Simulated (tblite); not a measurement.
Compound: C₃H₁₀NPSi.
Structure used (GFN2-xTB), in Å, numbered top down from 1:
```
atom  x, y, z in Å
C1    -2.8847   -0.3585    0.5170
C2    -1.7398    0.4777   -0.0532
C3    -0.4803   -0.3198   -0.1272
N4     0.5836    0.0671    0.4081
Si5    2.1914   -0.5035    0.5219
P6     3.3682    0.9271   -0.7480
H7    -3.8035    0.2220    0.5331
H8    -2.6547   -0.6701    1.5331
H9    -3.0483   -1.2479   -0.0876
H10   -1.5690    1.3642    0.5578
H11   -1.9986    0.7978   -1.0670
H12   -0.5671   -1.2688   -0.6724
H13    2.5350   -1.8498    0.0392
H14    2.4606   -0.3955    1.9562
H15    3.0543    2.0461   -0.0024
H16    4.5454    0.7208   -0.0527
```

Calculated harmonic vibrations of the isolated species, GFN2-xTB (tblite), most abundant isotopes, no scaling. This tight-binding method is rough: wavenumbers can miss measured ones by several per cent, in bad cases by 10 to 20. Modes of hydrogen on phosphorus and silicon can be 10 to 20 % off. One conformer, not necessarily the lowest.

Harmonic wavenumbers (cm⁻¹): 37.4, 62.4, 86.5, 96.6, 149.0, 213.7, 228.0, 365.4, 393.8, 459.8, 482.7, 563.7, 660.6, 696.4, 718.2, 765.9, 793.9, 860.3, 867.1, 952.9, 1064.9, 1081.5, 1140.6, 1148.8, 1220.6, 1288.4, 1354.8, 1407.8, 1455.0, 1496.8, 1502.0, 1753.8, 2169.0, 2245.2, 2312.3, 2401.7, 2833.1, 2949.5, 3009.1, 3036.4, 3041.6, 3045.5.

A = 6581, B = 797.8, C = 738.7 MHz; mass 119.032 u (most abundant isotopes); point group C1, symmetry number 1.

What is the zero-point energy?

Half the sum of the wavenumbers: 26206 cm⁻¹ = 74.93 kcal/mol.

Entropy at 273.15 K, 1 bar (ideal gas, RRHO, classical rotation)?

Translation 39.83, rotation 28.55, vibration 27.60: S = 96.0 cal/(mol K).

And Cp and H(273.15 K) − H(0)?

Cp = 33.46 cal/(mol K), of which vibrations give 25.51 (their classical limit is 42 R = 83.5); H(273.15 K) − H(0) = 5.93 kcal/mol without the zero-point energy, 3.76 from vibrations.

Which modes carry the vibrational entropy at 273.15 K?

37.4 cm⁻¹: 5.22; 62.4 cm⁻¹: 4.21; 86.5 cm⁻¹: 3.57; 96.6 cm⁻¹: 3.35; 149.0 cm⁻¹: 2.52; 213.7 cm⁻¹: 1.85 cal/(mol K); the other 36 give 6.88 together.

What must be added to the electronic energy to get the Gibbs energy at 273.15 K and 1 bar?

ZPE + [H(273.15 K) − H(0)] − T·S = 74.93 + 5.93 − 26.22 = 54.64 kcal/mol.

How do the functions run with temperature in this model?

```json
{"T (K)": "100", "S (cal/(mol K))": "70.7", "Cp (cal/(mol K))": "19.2", "H − H(0) (kcal/mol)": "1.38", "G − H(0) (kcal/mol)": "-5.69", "ln q(vib)": "2.25"}
{"T (K)": "200", "S (cal/(mol K))": "86.5", "Cp (cal/(mol K))": "27.4", "H − H(0) (kcal/mol)": "3.71", "G − H(0) (kcal/mol)": "-13.60", "ln q(vib)": "5.06"}
{"T (K)": "300", "S (cal/(mol K))": "99.2", "Cp (cal/(mol K))": "35.6", "H − H(0) (kcal/mol)": "6.86", "G − H(0) (kcal/mol)": "-22.90", "ln q(vib)": "7.63"}
{"T (K)": "500", "S (cal/(mol K))": "120.9", "Cp (cal/(mol K))": "49.7", "H − H(0) (kcal/mol)": "15.47", "G − H(0) (kcal/mol)": "-44.98", "ln q(vib)": "12.44"}
{"T (K)": "800", "S (cal/(mol K))": "147.5", "Cp (cal/(mol K))": "63.7", "H − H(0) (kcal/mol)": "32.65", "G − H(0) (kcal/mol)": "-85.39", "ln q(vib)": "19.01"}
{"T (K)": "1000", "S (cal/(mol K))": "162.5", "Cp (cal/(mol K))": "70.0", "H − H(0) (kcal/mol)": "46.05", "G − H(0) (kcal/mol)": "-116.42", "ln q(vib)": "22.99"}
```

q(vib) and H(0) count from the zero-point level.

Blend soft modes into free rotors: weight 1/[1 + (100 cm⁻¹/ν̃)⁴] for the oscillator and the rest for a rotor with moment μB/(μ + B), μ = h/(8π²ν), B = 10⁻⁴⁴ kg m². What vibrational entropy results?

24.60 cal/(mol K) in place of 27.60, which changes −T·S at 273.15 K by +0.82 kcal/mol.

Hindered rotation and anharmonicity are outside this model. Other conformers, if any are populated, would add a mixing term that is left out. The structure is chiral; the term R ln 2 for an equal mix with its mirror image is left out.

The GFN2-xTB harmonic vibrations run behind this (16 atoms in its input) took 0.53 s of wall time on one thread of Arm Neoverse V1. The host was shared with other jobs.
